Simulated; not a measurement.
Reaction (substitution at a C–Si bond): `C=C[SiH2]C=N` + `[OH][AlH2]` → `N=C[O][AlH2]` + `C=C[SiH3]`

Program: an electronic-structure code. Geometries: PBE0-D4/def2-TZVP. ΔE: electronic, gas phase. CCSD(T)/CBS is the MP2 limit (def2-TZVPP, def2-QZVPP) plus CCSD(T) − MP2 in def2-TZVPP, frozen cores. This one scheme is used for every species. Functionals use def2-TZVPP. One conformer a species, not always the lowest.

`C=C[SiH2]C=N`:

```xyz
12

C    -0.219    0.682    2.201
C     0.245    0.788    0.959
Si    0.640   -0.685   -0.091
C    -0.234   -0.577   -1.765
N    -0.854    0.487   -2.077
H    -0.393   -0.284    2.668
H    -0.451    1.553    2.808
H     0.388    1.780    0.538
H     2.099   -0.795   -0.381
H     0.218   -1.934    0.602
H    -0.172   -1.437   -2.451
H    -1.266    0.422   -3.011
```

`[OH][AlH2]`:

Cartesian coordinates in Å:
```
O 1.165 -0.292 0.196
Al -0.416 0.297 0.022
H 1.448 -1.144 -0.129
H -1.506 -0.588 -0.714
H -0.691 1.727 0.625
```

`N=C[O][AlH2]`:

Z-matrix (Å, degrees):
```
C
O 1 1.340
N 1 1.258 2 128.6
H 1 1.091 2 112.1 3 178.7
Al 2 1.708 1 137.3 3 39.8
H 3 1.021 1 111.9 2 -0.8
H 5 1.578 2 118.5 1 5.2
H 5 1.572 2 114.8 1 -175.4
```

`C=C[SiH3]`:

Cartesian coordinates in Å:
```
C -0.089 0.786 -1.326
C -0.631 0.045 -0.364
Si 0.329 -0.580 1.100
H 0.961 1.068 -1.306
H -0.664 1.143 -2.176
H -1.689 -0.204 -0.443
H -0.256 -0.073 2.372
H 1.738 -0.118 0.988
H 0.301 -2.067 1.156
```

```tsv
level	ΔE (kcal/mol)
PBE-D4	0.2
PBE0-D4	0.3
B2PLYP	0.7
r2SCAN	-0.5
```

(1) What does CCSD(T)/CBS give? (Estimate.)

Largest T1 diagnostic among the species: 0.015.

Results:

(1) Computed: +3.1 kcal/mol. The listed levels differ from it by -2.9, -2.8, -2.4, -3.6 kcal/mol.

In def2-TZVPP, CCSD(T) changes the Hartree–Fock value by +3.6 kcal/mol (the triples alone add +0.1 kcal/mol) and MP2 changes it by +4.1 kcal/mol.

CCSD(T)/CBS has its own doubt, a few kJ/mol and more with outer-core shells, so smaller differences from it don't rank the levels.

Wall-clock times of runs on species here (5 to 12 atoms): PBE-D4/def2-TZVPP single point (4 runs), 0.7 to 2.6 s each on 2 to 4 threads; PBE0-D4/def2-TZVPP single point (4 runs), 0.7 to 2.8 s each on 2 to 4 threads; MP2/def2-QZVPP single point (3 runs), 12 to 26 s each on 2 to 4 threads; CCSD(T)/def2-QZVPP single point, 30 s on 2 threads; CCSD(T)/def2-TZVPP single point (4 runs), 2.9 s to 2.3 min each on 2 to 4 threads; PBE0-D4/def2-TZVP vibrational analysis (3 runs), 22 to 99 s each on 2 threads. The processor was Arm Neoverse V1 (where recorded). Some hosts were shared with other jobs. The program was a development build.
